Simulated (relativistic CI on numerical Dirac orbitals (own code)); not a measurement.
# Level scheme of Ds XCII

Calculated at this level of theory: Dirac-Coulomb-Breit CI, KLI orbitals optimised for each configuration, model QED (radiative potential, 1s self-energy scaled to tabulated hydrogen-like ionisation energies), unscaled Slater integrals (own radial code, finite nucleus).

Configuration list (outside the closed core [Ne]): 3s2 3p6 3d, 3s2 3p5 3d2, 3s 3p6 3d2, 3s2 3p6 4s, 3s2 3p6 4p, 3s2 3p6 4d, 3s2 3p5 3d 4s, 3s2 3p6 4f, 3s2 3p5 3d 4p, 3s2 3p5 3d 4d, 3s2 3p5 3d 4f, 3s2 3p6 5s, 3s 3p6 3d 4s, 3s2 3p6 5p, 3s2 3p6 5d, 3s2 3p6 5f, 3s2 3p6 5g, 3s 3p6 3d 4p, 3p6 3d2 4p, 3s 3p6 4s2, 3s2 3p5 3d 5s, 3p6 3d3, 3p5 3d4, 3p5 3d3 4s, 3p6 3d2 4s, 3p5 3d2 4s2. Double excitations out of closed p, d and f shells are left out; levels of such configurations are missing from the list, as are those of other unlisted configurations, and high levels can miss mixing partners. These lack a partner that the ground configuration has and come out too high: 3s2 3p5 3d 4p, 3s2 3p5 3d 4d, 3s2 3p5 3d 4f, 3s2 3p5 3d 5s.

The lowest level is 3s2 3p6 3d 2D_3/2, with 100 % of that term; Hund's rules for 3s2 3p6 3d give 2D with J = 3/2, in agreement.

```tsv
No.	Configuration	Term	J	E (10³ cm⁻¹)	%	Next component (%)	Landé g
1	3s2 3p6 3d	2D	3/2	0.0	100		0.767
2	3p5 3d2(3F)	4D°	3/2	3488.3	32	28 4F°	0.907
3	3p5 3d2(3F)	4D°	1/2	3563.4	73	24 2P°	0.189
4	3p5 3d2(3F)	4F°	5/2	3578.7	31	24 2D°	0.971
5	3p5 3d2(3F)	2G°	7/2	3582.9	36	28 2F°	0.994
6	3s2 3p6 3d	2D	5/2	3893.0	100		1.170
7	3p5 3d2(1S)	2P°	3/2	3945.7	38	17 2D°	1.286
8	3p5 3d2(3F)	4D°	5/2	7289.7	48	24 2F°	1.209
9	3p5 3d2(3F)	4G°	9/2	7321.9	69	22 2G°	1.141
10	3p5 3d2(3F)	4F°	7/2	7385.4	49	23 4D°	1.196
11	3p5 3d2(1G)	2H°	11/2	7452.9	77	23 4G°	1.101
12	3p5 3d2(3F)	4D°	3/2	7454.1	49	32 2D°	1.081
13	3p5 3d2(3P)	4P°	5/2	7466.8	40	29 2F°	1.201
14	3p5 3d2(3F)	2G°	7/2	7489.5	42	29 2F°	1.074
15	3p5 3d2(3P)	2S°	1/2	7601.3	37	28 4P°	1.589
16	3p5 3d2(1G)	2G°	7/2	7648.1	36	35 2F°	1.083
17	3p5 3d2(3P)	4D°	5/2	7678.2	51	37 2D°	1.238
18	3p5 3d2(1G)	2G°	9/2	7700.9	66	21 2H°	1.067
19	3p5 3d2(3P)	4S°	3/2	7739.3	39	28 2D°	1.453
20	3p5 3d2(3F)	2D°	3/2	7982.8	49	22 4F°	0.859
21	3p5 3d2(1G)	2F°	5/2	8041.2	80	13 2D°	0.874
22	3p5 3d2(3P)	2P°	1/2	8116.1	73	21 4D°	0.597
23	3p5 3d2(3F)	4G°	11/2	11192.2	77	23 2H°	1.201
24	3p5 3d2(1D)	2D°	5/2	11324.4	53	19 2F°	1.185
25	3p5 3d2(3F)	4F°	9/2	11341.3	53	40 2G°	1.187
26	3p5 3d2(1D)	2F°	7/2	11400.0	51	42 4D°	1.215
27	3p5 3d2(1D)	2P°	1/2	11509.0	60	26 2S°	1.064
28	3p5 3d2(3F)	2F°	7/2	11685.6	48	32 4D°	1.164
29	3p5 3d2(1S)	2P°	3/2	11826.6	50	27 2D°	1.252
30	3p5 3d2(3F)	2D°	5/2	11960.0	59	16 2F°	1.147
```

Energies count from the lowest computed level; ° marks odd parity. Percentages are summed over parent terms; the parents shown are those of the largest component, closed shells are left out there.

The mean weight of the leading LS term, summed over parents, in these 30 levels is 56 %, and that of the leading jj configuration (from the same eigenvectors) 100 %, so jj coupling describes them better and the LS labels are nominal.

At this charge energies of transitions that change n are usually good to better than 1 %, and those within a shell (Δn = 0) to a few per cent.

LS names give the leading component of a level, which can be under half, so a name can repeat, a term be missing and a line seem to break the LS rules.

The calculation behind this took 1.8 s of wall time on one thread of AMD EPYC 7B13 (Zen 3). The host was shared with other jobs.
